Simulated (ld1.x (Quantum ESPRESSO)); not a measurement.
## Gd (Z = 64) PAW: all-electron and pseudo phase curves

Gd (Z = 64), PAW, made with ld1.x (Quantum ESPRESSO) 7.5 (PBEsol, scalar-relativistic). Core [Kr] 4d10 4f7, reference 5s2 5p6 5d1 6s1.5 6p0.5. Waves: 5s (bound): rcut 2.05, rcutus 2.35 bohr; 6s (bound): rcut 2.05, rcutus 2.35 bohr; 5p (bound): rcut 2.45, rcutus 3.20 bohr; 6p (bound): rcut 2.45, rcutus 3.20 bohr; 5d (bound): rcut 2.85, rcutus 3.15 bohr; 5d channel at 0.15 Ry: rcut 2.85, rcutus 3.15 bohr. Local part: all-electron potential smoothed inside 2.90 bohr (lloc = -1). Core correction: Bessel-smoothed model core inside 1.85 bohr. Augmentation charge: PSQ, inside the norm-conserving radii.

The phase is arctan(r·u′/u) with u = r·R(r), unwrapped; energies in Ry, scanned from -6 to 5 Ry. A pole is an energy at which the radial function vanishes at the test radius. The pseudo phase is shifted by a multiple of π to meet the all-electron one at the reference energy, and phase errors are pseudo minus all-electron; the curves can meet again beyond the range given. Levels narrower than the energy grid can be missing from the lists of poles. n/a: not evaluated, since a narrow level or a reset projector energy made the automatic matching unsafe.

| channel | radius (bohr) | reference energy (Ry) | poles, all-electron | poles, pseudo | unbroken range about the reference energy with phases within 0.05 rad | phase error 1 Ry above the reference energy (rad) |
| --- | --- | --- | --- | --- | --- | --- |
| s | 3.48 | -0.33 | 1.01 | 0.96, 4.04 | n/a | n/a |
| p | 3.48 | -0.12 | -2.02, 1.97 | -2.02, 1.02 | -2.1 to 0.1 | -0.206 |
| d | 3.48 | -0.23 | 0.13, 3.75 | 0.13, 3.80 | the whole range | -0.000 |

The ghost test of this file was not conclusive. Its overlap operator is not positive definite in a basis up to 400 Ry (lowest eigenvalue p -0.04), so the file is unfit for use: the generalised eigenproblem breaks down once the basis is large enough, and its test numbers describe a broken file.

Phases in the d channel:

| E (Ry) | all-electron | pseudo |
| --- | --- | --- |
| -6.00 | 1.452 | 1.452 |
| -5.74 | 1.449 | 1.449 |
| -5.48 | 1.446 | 1.446 |
| -5.22 | 1.443 | 1.443 |
| -4.96 | 1.440 | 1.440 |
| -4.70 | 1.436 | 1.436 |
| -4.44 | 1.432 | 1.432 |
| -4.18 | 1.428 | 1.428 |
| -3.92 | 1.423 | 1.423 |
| -3.66 | 1.417 | 1.417 |
| -3.40 | 1.411 | 1.411 |
| -3.14 | 1.404 | 1.404 |
| -2.88 | 1.396 | 1.396 |
| -2.62 | 1.387 | 1.387 |
| -2.36 | 1.376 | 1.376 |
| -2.10 | 1.362 | 1.362 |
| -1.84 | 1.345 | 1.346 |
| -1.58 | 1.323 | 1.323 |
| -1.32 | 1.293 | 1.293 |
| -1.06 | 1.245 | 1.245 |
| -0.80 | 1.156 | 1.156 |
| -0.54 | 0.908 | 0.908 |
| -0.28 | -0.497 | -0.497 |
| -0.02 | -1.438 | -1.438 |
| 0.24 | -1.634 | -1.634 |
| 0.50 | -1.737 | -1.737 |
| 0.76 | -1.831 | -1.831 |
| 1.02 | -1.955 | -1.955 |
| 1.28 | -2.181 | -2.180 |
| 1.54 | -2.739 | -2.735 |
| 1.80 | -3.716 | -3.707 |
| 2.06 | -4.223 | -4.218 |
| 2.32 | -4.426 | -4.422 |
| 2.58 | -4.530 | -4.526 |
| 2.84 | -4.593 | -4.590 |
| 3.10 | -4.638 | -4.634 |
| 3.36 | -4.672 | -4.668 |
| 3.62 | -4.700 | -4.696 |
| 3.88 | -4.725 | -4.720 |
| 4.14 | -4.748 | -4.742 |
| 4.40 | -4.772 | -4.764 |
| 4.66 | -4.797 | -4.786 |
| 4.92 | -4.826 | -4.811 |

Run time: the run behind this needed 3.9 s of wall time on one thread (processor not recorded).
